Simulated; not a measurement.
The numbers below are computed, except where a source is named.
Ca, 20 electrons, occupied as [Ar] 4s2. Code: a radial shooting solver on a logarithmic mesh with Libxc functionals. Model: non-relativistic Kohn-Sham, PBE, spin-unpolarised, spherical densities, point nucleus.

X-ray form factor f0, the Fourier transform of the density (f0(0) = 20):

sin(theta)/lambda (1/angstrom),f0 (electrons)
0.05,19.130
0.1,17.379
0.15,15.731
0.2,14.292
0.25,12.950
0.3,11.698
0.4,9.644
0.5,8.263
0.6,7.371
0.8,6.198
1,5.177
1.25,3.978
1.5,3.015
2,1.896

Time and hardware: the run behind this took 0.07 s on one thread (processor not recorded).
